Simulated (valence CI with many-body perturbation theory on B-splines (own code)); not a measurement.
## Mc³⁴⁺: electric-dipole lines

Method: configuration interaction combined with many-body perturbation theory (CI+MBPT): three valence electrons over a frozen Dirac-Fock core [Xe] 4f14 5d10, radial functions for each j: 8 s, 8 p, 9 d, 9 f, 6 g, 3 h, 2 i, with the one-electron correlation potential Σ1, the two-electron term Σ2, the three-electron term Σ3, Breit, model QED; selected CI, second order for the rest, scaled by the run's own slope (own B-spline code, finite nucleus).

No measured spectrum was set against this ion. As an estimate, large intervals hold to a few tenths of a per cent, small ones and those within an open d or f shell to about a per cent. The start configuration was taken from a lighter ion of the sequence.

Lines 51 to 100 of 183 in falling wavelength, among levels below 50.079 eV, chosen from the strongest by gf and those to the six lowest levels. Wavelengths and rates use the calculated energies. Electric multipoles are in the length gauge, E1 and E2 with the static RPA response of the core. Weak lines are less certain than strong ones. Lines between different terms over intervals too small for the method are left out, as are lines whose strength nearly cancels. Where a level lies close to another of its J and parity, the split of strength between their lines is uncertain. The highest levels of a list are the least certain.

Levels are named by their leading jj configuration (3d3/2^4 stands for four electrons in 3d with j = 3/2), which in mixed levels can hold well under half, so a name can repeat and another be missing. Letters in brackets count levels of one name in rising energy.

```tsv
λ vac (nm)	Upper	Lower	A (s⁻¹)	S (a.u.)
88.51	(5f5/2 5f7/2 6s) J=5/2 [a]	(5f5/2^2 5f7/2) J=7/2 [c]	5.05e+04	1.04e-04
88.05	(5f5/2^2 6s) J=5/2	(5f5/2^2 5f7/2) J=5/2 [a]	3.56e+04	7.20e-05
85.49	(5f5/2 5f7/2 6s) J=11/2 [b]	(5f5/2 5f7/2^2) J=9/2 [b]	7.02e+03	2.60e-05
84.95	(5f5/2 5f7/2 6s) J=7/2 [b]	(5f5/2^2 5f7/2) J=7/2 [c]	2.45e+04	5.94e-05
84.05	(5f5/2 5f7/2 6s) J=3/2 [b]	(5f5/2 5f7/2^2) J=1/2	4.15e+04	4.86e-05
83.33	(5f5/2 5f7/2 6s) J=1/2	(5f5/2 5f7/2^2) J=3/2 [b]	1.18e+05	6.75e-05
81.00	(5f5/2^2 6s) J=9/2	(5f5/2^2 5f7/2) J=11/2 [a]	3.85e+02	1.01e-06
80.97	(5f5/2 5f7/2 6s) J=13/2	(5f5/2 5f7/2^2) J=15/2	4.94e+03	1.81e-05
79.79	(5f5/2 5f7/2 6s) J=5/2 [b]	(5f5/2 5f7/2^2) J=7/2 [a]	1.47e+04	2.21e-05
79.37	(5f5/2 5f7/2 6s) J=3/2 [b]	(5f5/2 5f7/2^2) J=5/2 [a]	5.59e+04	5.52e-05
77.78	(5f5/2 5f7/2 6s) J=1/2	(5f5/2 5f7/2^2) J=1/2	7.15e+04	3.32e-05
73.97	(5f7/2^2 6s) J=9/2	(5f5/2 5f7/2^2) J=9/2 [c]	8.17e+04	1.63e-04
73.70	(5f5/2 5f7/2 6s) J=3/2 [b]	(5f5/2 5f7/2^2) J=3/2 [a]	7.22e+04	5.71e-05
72.71	(5f7/2^2 6s) J=7/2	(5f5/2 5f7/2^2) J=7/2 [c]	9.37e+03	1.42e-05
71.75	(5f5/2 5f7/2 6s) J=11/2 [a]	(5f5/2^2 5f7/2) J=9/2 [b]	6.13e+04	1.34e-04
71.34	(5f7/2^3) J=7/2	(5f5/2^2 6s) J=9/2	1.16e+04	1.66e-05
70.43	(5f5/2 5f7/2 6s) J=9/2 [a]	(5f5/2^2 5f7/2) J=9/2 [b]	1.45e+04	2.50e-05
69.84	(5f5/2 5f7/2 6s) J=13/2	(5f5/2 5f7/2^2) J=13/2 [a]	1.29e+04	3.03e-05
69.59	(5f5/2^2 6s) J=7/2	(5f5/2^3) J=5/2	2.09e+02	2.78e-07
69.10	(5f7/2^2 6s) J=9/2	(5f5/2 5f7/2^2) J=7/2 [b]	1.12e+05	1.82e-04
68.89	(5f5/2 5f7/2 6s) J=7/2 [a]	(5f5/2^2 5f7/2) J=9/2 [b]	1.62e+04	2.09e-05
68.84	(5f5/2 5f7/2 6s) J=1/2	(5f5/2 5f7/2^2) J=3/2 [a]	5.00e+05	1.61e-04
68.06	(5f7/2^2 6s) J=7/2	(5f5/2 5f7/2^2) J=9/2 [c]	4.33e+05	5.39e-04
66.86	(5f5/2 5f7/2 6s) J=11/2 [a]	(5f5/2^2 5f7/2) J=11/2 [b]	5.46e+04	9.66e-05
66.39	(5f5/2 5f7/2 6s) J=11/2 [b]	(5f5/2 5f7/2^2) J=13/2 [a]	5.40e+04	9.37e-05
65.70	(5f5/2 5f7/2 6s) J=9/2 [a]	(5f5/2^2 5f7/2) J=11/2 [b]	1.61e+05	2.25e-04
65.06	(5f5/2 5f7/2 6s) J=9/2 [b]	(5f5/2^2 5f7/2) J=9/2 [b]	6.11e+04	8.30e-05
63.58	(5f5/2^2 6s) J=1/2	(5f5/2^2 5f7/2) J=3/2 [a]	6.57e+04	1.67e-05
63.11	(5f5/2 5f7/2 6s) J=7/2 [a]	(5f5/2^2 5f7/2) J=5/2 [b]	9.56e+04	9.49e-05
62.85	(5f5/2 5f7/2 6s) J=7/2 [b]	(5f5/2^2 5f7/2) J=9/2 [b]	1.43e+04	1.40e-05
62.06	(5f7/2^2 6s) J=13/2	(5f5/2 5f7/2^2) J=13/2 [b]	2.14e+05	3.54e-04
61.64	(5f5/2^2 6s) J=3/2	(5f5/2^3) J=5/2	2.70e+05	1.25e-04
61.17	(5f5/2 5f7/2 6s) J=9/2 [a]	(5f5/2^2 5f7/2) J=7/2 [b]	1.88e+04	2.12e-05
61.00	(5f5/2 5f7/2 6s) J=9/2 [b]	(5f5/2^2 5f7/2) J=11/2 [b]	1.19e+05	1.33e-04
60.85	(5f7/2^2 6s) J=13/2	(5f5/2 5f7/2^2) J=11/2 [b]	1.19e+04	1.85e-05
58.90	(5f5/2^2 6s) J=5/2	(5f5/2^3) J=5/2	3.88e+04	2.35e-05
58.01	(5f5/2 5f7/2 6s) J=7/2 [b]	(5f5/2^2 5f7/2) J=5/2 [b]	1.18e+05	9.08e-05
57.39	(5f7/2^2 6s) J=11/2	(5f5/2 5f7/2^2) J=13/2 [b]	5.09e+05	5.70e-04
57.29	(5f5/2 5f7/2 6s) J=11/2 [a]	(5f5/2^2 5f7/2) J=13/2	2.11e+04	2.35e-05
57.07	(5f5/2 5f7/2 6s) J=9/2 [b]	(5f5/2^2 5f7/2) J=7/2 [b]	2.15e+04	1.98e-05
56.36	(5f7/2^2 6s) J=11/2	(5f5/2 5f7/2^2) J=11/2 [b]	3.37e+04	3.57e-05
55.88	(5f5/2 5f7/2 6s) J=7/2 [a]	(5f5/2^2 5f7/2) J=7/2 [a]	8.80e+04	6.06e-05
55.61	(5f5/2 5f7/2 6s) J=11/2 [b]	(5f5/2^2 5f7/2) J=9/2 [b]	1.06e+04	1.08e-05
55.11	(5f5/2^2 6s) J=3/2	(5f5/2^3) J=3/2	4.26e+05	1.41e-04
55.09	(5f5/2 5f7/2 6s) J=7/2 [a]	(5f5/2^2 5f7/2) J=5/2 [a]	1.01e+05	6.69e-05
54.77	(5f5/2 5f7/2 6s) J=13/2	(5f5/2^2 5f7/2) J=11/2 [b]	5.82e+05	6.61e-04
53.97	(5f7/2^2 6s) J=11/2	(5f5/2 5f7/2^2) J=9/2 [b]	4.16e+04	3.88e-05
53.92	(5f7/2^2 6s) J=13/2	(5f5/2 5f7/2^2) J=11/2 [a]	1.05e+05	1.13e-04
53.85	(5f5/2 5f7/2 6s) J=11/2 [a]	(5f5/2^2 5f7/2) J=9/2 [a]	1.01e+04	9.34e-06
53.33	(5f5/2 5f7/2 6s) J=9/2 [b]	(5f5/2^2 5f7/2) J=7/2 [a]	1.52e+04	1.14e-05
```

The run behind this took 2.9 min (wall time) on one thread of Intel Xeon at 2.3 GHz. The host was shared with other jobs, which can slow a run.
